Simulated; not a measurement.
Reactions of CH₆GaN (`C[NH][GaH2]`).

Isolated molecules relaxed with PBE0-D4/def2-TZVP; ΔE leaves out vibrations. CCSD(T)/CBS adds triple-zeta CCSD(T) − MP2 to the extrapolated MP2 energy (def2 sets, frozen cores). This one scheme is used for every species. Functionals use def2-TZVPP. Elements past krypton have def2 core potentials. For Ga, I, In, Se, Sn outer-core shells are correlated without core-valence functions, which leaves a few kJ/mol of doubt a bond. Scalar relativity is left out up to krypton. One conformer a species, not always the lowest. Close contacts that the SMILES don't draw, and that count in the energies: Al···F 1.96 Å in `[F][AlH][SiH2][SiH2][AlH2]`.

| reaction | CCSD(T)/CBS(def2) (eV) |
| --- | --- |
| `C[NH][GaH2]` + `CO[SiH2][SeH]` → `CO[SiH2][Se]C` + `[NH2][GaH2]` | ? |
| `C[NH][GaH2]` + `O=[CH][InH2]` → `O=[CH][GaH2]` + `C[NH][InH2]` | ? |
| `C[NH][GaH2]` + `C[SiH2]N` → `C[SiH](N)[GaH2]` + CH₃NH₂ | 0.56 |
| `C[NH][GaH2]` + PH₃ → `[PH2][GaH2]` + CH₃NH₂ | ? |
| `C[NH][GaH2]` + HI → `[GaH2][I]` + CH₃NH₂ | -0.87 |
| `C[NH][GaH2]` + `FCO[SiH2][SiH3]` → `C[NH][GaH][CH2]F` + `O[SiH2][SiH3]` | -0.24 |
| `C[NH][GaH2]` + `[CH3][SnH3]` → `[CH3][SnH2][GaH2]` + CH₃NH₂ | 0.05 |
| `C[NH][GaH2]` + `[SiH3]S` → `CS[SiH3]` + `[NH2][GaH2]` | -0.29 |
| `C[NH][GaH2]` + `[F][AlH][SiH2][SiH2][AlH2]` → `[AlH2][SiH2][SiH2][GaH2]` + `C[NH][AlH][F]` | 0.05 |
| `C[NH][GaH2]` + `N#C[SiH3]` → `N#C[SiH2][GaH2]` + CH₃NH₂ | 0.44 |

Task: Fill in the missing values. (An estimate is asked.)

Result: The calculation gave: `C[NH][GaH2]` + `CO[SiH2][SeH]` → `CO[SiH2][Se]C` + `[NH2][GaH2]`: -0.42 eV; `C[NH][GaH2]` + `O=[CH][InH2]` → `O=[CH][GaH2]` + `C[NH][InH2]`: +0.31 eV; `C[NH][GaH2]` + PH₃ → `[PH2][GaH2]` + CH₃NH₂: +0.10 eV.

Largest T1 diagnostic: 0.017, for `O=[CH][InH2]`.

Wall-clock times of runs on species here (2 to 13 atoms): PBE0-D4/def2-TZVPP single point (26 runs), 0.35 to 6 s each on 2 to 4 threads, plus one NVIDIA H100 GPU for one of the runs; PBE0-D4/def2-TZVP vibrational analysis (24 runs), 3.6 s to 5.5 min each on 2 to 4 threads. They ran on various AMD EPYC and Arm Neoverse processors (where recorded). Some hosts and some GPUs were shared with other jobs. The program was a development build.
